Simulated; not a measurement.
Saddle point of CH₆O₂SSi, singlet (CH₄OSSi ([O][C]([SiH3])[SH]) + H₂O → CH₄OSSi ([OH][C]([SiH2])[SH]) + H₂O; bonds formed: H1–O7, O5–H6; bonds broken: H1–Si2, H6–O7), PBE0-D4/def2-TZVP structure:

```
11
angstrom
H 1.5098 -0.0864 0.8637
Si 0.7990 1.1362 -0.4707
C -0.8576 0.1407 -0.2188
S -2.3656 0.8604 -0.6697
O -0.8598 -0.9914 0.3171
H 0.2892 -1.2145 0.8320
O 1.3373 -1.1121 1.2914
H 1.0842 0.5797 -1.8417
H 0.2706 2.5072 -0.7672
H -3.1676 -0.1153 -0.1897
H 1.9608 -1.7047 0.8535
```

Energies are electronic, without zero-point energy. Barriers and step energies count from the start structure reached by relaxing down the imaginary mode; all methods use the PBE0-D4 structures, on which another method's saddle can fall below an end. Basis: def2-TZVPP, with def2-QZVPP for the basis limit; cores frozen in the correlated methods. B3LYP uses VWN-RPA correlation. Extrapolation: Hartree–Fock as exp(−7.88 √X), correlation as X^−2.97.

```
      method  barrier (eV)  step energy (eV)
       SPW92         0.974             0.866
      PBE-D4         1.389             1.112
     BLYP-D4         1.612             1.258
   r2SCAN-D4         1.598             1.241
      B97M-V         1.775             1.216
     PBE0-D4         1.602             1.226
    B3LYP-D4             ?             1.338
  r2SCAN0-D4         1.734             1.309
    BHLYP-D4         2.024             1.494
CAM-B3LYP-D4         1.827             1.445
     wB97X-V         1.906             1.535
     wB97M-V             ?             1.411
      B2PLYP             ?             1.431
    PBE-QIDH         1.828             1.391
  RPA on PBE         1.934             1.406
          HF         2.602             1.854
         MP2         1.941             1.522
        CCSD         2.053             1.516
     CCSD(T)         1.931             1.429
```

Problem. Fill in the withheld barriers. (An estimate is asked for; the value comes from the calculation.)

Solution. Computed: wB97M-V 1.852; B2PLYP 1.887; B3LYP-D4 1.763 eV. Each is the energy of the saddle less that of the start structure, by the same method.

For comparison, the barrier by CCSD(T) at an estimated basis limit (MP2 extrapolated from triple and quadruple zeta, plus CCSD(T) − MP2 in triple zeta) is 1.957 eV.

No T1 diagnostic of these runs exceeds 0.021. The restricted Hartree–Fock reference is unstable towards an unrestricted one at one or more of these structures.

Labels in which every atom is bracketed show which atoms are joined, not bond orders.

For scale, one of the runs: CCSD(T)/def2-TZVPP, 261 basis functions, launched by `dft run in.yaml --threads 8 --pin off --events-out ev --progress --plain --max-ram 19148MiB`. Time: 26 s of wall clock on 8 CPU threads of an AMD EPYC 9R45; the host was shared. Peak host memory: 6.2 GiB.
